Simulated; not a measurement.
Ionisation ladder of gadolinium, from Gd XLV to Gd LXIV. Each ion is in the ground configuration listed by NIST, and IE = E(next ion) - E(this ion), with E = 0 for the bare nucleus. Calculated with a radial shooting solver on a logarithmic mesh with Libxc functionals: scalar-relativistic Kohn-Sham, r2SCAN, spin-polarised, spherical densities, finite nucleus; open shells are filled with parallel spins first (spin-orbit coupling, left out, can overturn this in heavy ions); meta-GGA in the generalised Kohn-Sham scheme; Fermi nuclear charge, rms radius 5.1569 fm.

species    configuration  E (hartree)  IE, Delta-SCF (eV)  IE, NIST (eV)    kind  error (eV)
Gd XLV          [Ar] 3d2   -9619.2007              3526.2           3546  theory       -19.8
Gd XLVI         [Ar] 3d1   -9489.6144              3637.7           3660  theory       -22.3
Gd XLVII            [Ar]   -9355.9317              4041.0           3980  theory       +61.0
Gd XLVIII   [Ne] 3s2 3p5   -9207.4264              4138.2           4080  theory       +58.2
Gd XLIX     [Ne] 3s2 3p4   -9055.3492              4233.3           4191  theory       +42.3
Gd L        [Ne] 3s2 3p3   -8899.7781              4370.8           4294  theory       +76.8
Gd LI       [Ne] 3s2 3p2   -8739.1540              4470.7           4578  theory      -107.3
Gd LII      [Ne] 3s2 3p1   -8574.8606              4568.3           4693  theory      -124.7
Gd LIII         [Ne] 3s2   -8406.9772              4921.4           4914  theory        +7.4
Gd LIV          [Ne] 3s1   -8226.1204              5031.8           5025  theory        +6.8
Gd LV               [Ne]   -8041.2044             11517.7          11273  theory      +244.7
Gd LVI      [He] 2s2 2p5   -7617.9361             11786.2          11552  theory      +234.2
Gd LVII     [He] 2s2 2p4   -7184.8003             12047.0          11861  theory      +186.0
Gd LVIII    [He] 2s2 2p3   -6742.0825             12437.8          12147  theory      +290.8
Gd LIX      [He] 2s2 2p2   -6285.0009             12715.5          13183  theory      -467.5
Gd LX       [He] 2s2 2p1   -5817.7153             12985.1          13521  theory      -535.9
Gd LXI          [He] 2s2   -5340.5201             13965.4          13943  theory       +22.4
Gd LXII         [He] 2s1   -4827.3001             14243.8        14224.6  theory       +19.2
Gd LXIII            [He]   -4303.8506               57964        57783.9  theory      +180.4
Gd LXIV              1s1   -2173.7006               59149        59065.5  theory       +83.9

Reference values: NIST Atomic Spectra Database (exp. = measured, semi-emp. = semi-empirical, theory = theoretical value adopted there). The ionisation energy per charge of the ion left behind rises most, in proportion, at Gd LXIII ([He]), from 229.74 to 920.07 eV. Open shells are spherical and high-spin; term and fine-structure splittings are not resolved. Spin-orbit splitting is averaged out at the scalar-relativistic level.

Time and hardware: 20 timed runs behind this took 0.02 to 0.13 s of wall time each (median 0.08 s), on one thread (processor not recorded).
